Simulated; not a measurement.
Results of a calculation; reference values are marked as such.
All-electron atom: the uranium ion U3+ in [Rn] 5f1 6d2 (not the ground configuration). Level of theory: scalar-relativistic Kohn-Sham, PBEsol, spin-polarised, spherical densities, point nucleus; open shells are filled with parallel spins first (spin-orbit coupling, left out, can overturn this in heavy ions) (a radial shooting solver on a logarithmic mesh with Libxc functionals).

Normalised radial functions P(r) = r R(r), r in bohr:

```
   r/bohr * 6s up, o 6s down, + 6d up (the largest magnitude, 1.01, reaches the edge; | marks zero, & curves that meet)
0.0008626                             + &
 0.001169                             + &
 0.001584                             + &
 0.002147                             +  &
 0.002887                             +  &
 0.003913                             +   &
 0.005303                             +   &
 0.007187                             +  &
  0.00974                             +  &
   0.0132                             +&
  0.01789                            &+
  0.02425                         &   |+
  0.03286                        &    | +
  0.04453                        &    |  +
  0.06036                            &|   +
  0.08115                             |    &
     0.11                             |   +   &
    0.149                             |+ &
    0.202                      &  +   |
   0.2738                   &   +     |
    0.371                          +  | &
   0.5028                             |    +         &
   0.6815                             |        &+
   0.9236                &            |    +
    1.252  &                   +      |
    1.683       &   +                 |
    2.281         +         &         |
    3.091               +          *o |
    4.189                       +     &
    5.677                           + &
    7.694                             &
```

6s up: eigenvalue -77.479 eV, 5 radial nodes at r = 0.0154, 0.0632, 0.163, 0.358, 0.777 bohr, <r> = 1.44 bohr, 90 % of the charge inside 2.03 bohr. 6s down: eigenvalue -76.321 eV, 5 radial nodes at r = 0.0154, 0.0632, 0.163, 0.358, 0.776 bohr, <r> = 1.43 bohr, 90 % of the charge inside 2.02 bohr. 6d up: eigenvalue -25.799 eV, 3 radial nodes at r = 0.155, 0.413, 1.05 bohr, <r> = 2.38 bohr, 90 % of the charge inside 3.45 bohr.

The run behind this took 0.61 s (wall time) on one thread (processor not recorded).
